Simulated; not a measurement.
Excited configurations of Am: one electron is placed in a higher orbital outside [Rn] 5f7 7s1. The ground configuration is [Rn] 5f7 7s2. All-electron calculation, Dirac Kohn-Sham, BLYP, spin-unpolarised, spherical densities, finite nucleus; open shells fill j = l - 1/2 first; Fermi nuclear charge, rms radius 5.9048 fm. Program: a radial shooting solver on a logarithmic mesh with Libxc functionals. Excitation = E - E(ground); binding = E(ion) - E, where the ion is the core of charge +1; n* = 1/sqrt(2 binding) in atomic units, and the quantum defect is n - n*.

outer orbital  excitation (eV)  binding (eV)     n*  quantum defect  eigenvalue (eV)
6d3/2                    2.512         3.832  1.884           4.116           -1.048
7p1/2                    2.618         3.726  1.911           5.089           -1.764
7d3/2                    4.996         1.348  3.177           3.823           -0.586

The Delta-SCF ionisation energy is 6.344 eV (NIST Atomic Spectra Database: 5.974 eV, measured). Self-interaction in the functional shifts the binding energies and quantum defects, so they are the method's values and not measured ones. Spin polarisation and multiplet splitting are left out, so open shells lie too high by an amount that depends on their filling.

Beside tabulated values, note that spin-unpolarised runs miss the spin-polarisation part of the exchange energy of open shells.

Cost: 5 timed runs behind this needed 0.19 to 0.56 s of wall time each (median 0.21 s), on one thread (processor not recorded).
